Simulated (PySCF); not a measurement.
## Whose spectrum? (anion)

All values: TDA CAM-B3LYP/6-31G*, gas phase, PySCF SCF with an in-house response code, fitting set def2-universal-JFIT up to Ne and JKFIT beyond, grid level 1 (kernel 0), vertical, one conformer each, geometries GFN2-xTB; core orbitals frozen in the response, virtual orbitals above 1.5 Eh left out. The lowest 6 singlets were sought, and the brightest is taken among them. The runs took 1 to 3 CPU minutes each on shared server CPUs.

Without diffuse functions Rydberg states are missing, so unbound LUMOs, wide gaps and states within about 2 eV of the ionisation energy come out too high, and electron affinities are rough.

One system has its HOMO at -4.84 eV, its LUMO at 2.02 eV and these singlet states:

```json
{"state": "S1", "eV": "4.79", "f": "0.231"}
{"state": "S2", "eV": "4.79", "f": "0.231"}
{"state": "S3", "eV": "4.90", "f": "0.026"}
{"state": "S4", "eV": "4.93", "f": "0.000"}
{"state": "S5", "eV": "5.46", "f": "0.003"}
{"state": "S6", "eV": "5.46", "f": "0.003"}
```

(1) Which is it?
A. N#Cc1cc2c(cc1C#N)O[B-]1(O2)Oc2cc(C#N)c(C#N)cc2O1 ([C16H4BN4O4]-)
B. Oc1cc2c(cc1O)O[B-]1(O2)Oc2cc(O)c(O)cc2O1 ([C12H8BO8]-)
C. CN(C)c1ccc2c(c1)O[B-]1(Oc3ccccc3O1)O2 ([C14H13BNO4]-)
D. CN(C)c1cccc2c1O[B-]1(Oc3ccccc3O1)O2 ([C14H13BNO4]-)
E. CSc1cc(C=O)cc2c1O[B-]1(Oc3ccccc3O1)O2 ([C14H10BO5S]-)

(2) How do the candidates compare?

Answers

(1) A.

(2) 
```json
{"system": "CN(C)c1ccc2c(c1)O[B-]1(Oc3ccccc3O1)O2", "HOMO / eV": "-2.49", "LUMO / eV": "5.31", "S1 / eV": "4.99", "f(S1)": "0.196", "brightest state sought / eV": "4.99"}
{"system": "CN(C)c1cccc2c1O[B-]1(Oc3ccccc3O1)O2", "HOMO / eV": "-2.77", "LUMO / eV": "5.40", "S1 / eV": "5.14", "f(S1)": "0.034", "brightest state sought / eV": "6.50"}
{"system": "CSc1cc(C=O)cc2c1O[B-]1(Oc3ccccc3O1)O2", "HOMO / eV": "-3.43", "LUMO / eV": "2.97", "S1 / eV": "4.21", "f(S1)": "0.000", "brightest state sought / eV": "4.75"}
{"system": "N#Cc1cc2c(cc1C#N)O[B-]1(O2)Oc2cc(C#N)c(C#N)cc2O1", "HOMO / eV": "-4.84", "LUMO / eV": "2.02", "S1 / eV": "4.79", "f(S1)": "0.231", "brightest state sought / eV": "4.79"}
{"system": "Oc1cc2c(cc1O)O[B-]1(O2)Oc2cc(O)c(O)cc2O1", "HOMO / eV": "-2.59", "LUMO / eV": "5.20", "S1 / eV": "4.95", "f(S1)": "0.417", "brightest state sought / eV": "4.95"}
```

Hardware for the timed runs behind this: one thread of Arm Neoverse V1. The hosts were shared with other jobs.
